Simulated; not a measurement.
Program: an electronic-structure code.

Input:

```yaml
crystal:
  periodic: [false, false, false]
  atoms:
    - { symbol: W, position_ang: [-0.247658, 0.045844, 0.504247] }
    - { symbol: Cl, position_ang: [0.779299, -0.044826, 2.563822] }
    - { symbol: H, position_ang: [1.331661, 0.001869, -0.056305] }
    - { symbol: H, position_ang: [0.181478, 1.446425, -0.297903] }
    - { symbol: O, position_ang: [-2.017988, -0.082347, -0.205217] }
    - { symbol: H, position_ang: [-2.731022, -0.085468, 0.45327] }
    - { symbol: H, position_ang: [0.197115, -1.385803, -0.21006] }
    - { symbol: H, position_ang: [0.010015, -0.021994, -1.138153] }
basis:
  gaussian: { orbitals: def2-SVP }
hamiltonian:
  xc: r2scanh
  dispersion: d4
md:
  timestep: 0.5
  n_steps: 25
  ensemble: langevin
  temperature: 50.0
  initial_velocities: maxwell_boltzmann
  seed: 878828
  friction: 0.001
```

Run as:

```bash
$ dft run input.yaml --threads 2 --pin off --max-ram 3072MiB --backend cpu --events-out ev --progress --plain --runs-dir out
```

Problem. Does this input run?

Solution. The program refused the input.

```
Error: YAML parse error: error: line 20 column 13: unknown variant `langevin`, expected one of nve, nve_milne, nvt_langevin, nvt_nose_hoover, npt_langevin
  --> <input>:20:13
   |
18 |   timestep: 0.5
19 |   n_steps: 25
20 |   ensemble: langevin
   |             ^ unknown variant `langevin`, expected one of nve, nve_milne, nvt_langevin, nvt_nose_hoover, npt_langevin
21 |   temperature: 50.0
22 |   initial_velocities: maxwell_boltzmann
```

Cost: the r2SCANh-D4/def2-SVP dynamics run behind this (8 atoms in its input) lasted 0.04 s of wall time on 2 threads of Intel Xeon Platinum 8175M (Skylake/Cascade Lake). The host was shared, so the time is rough. The program was a development build.
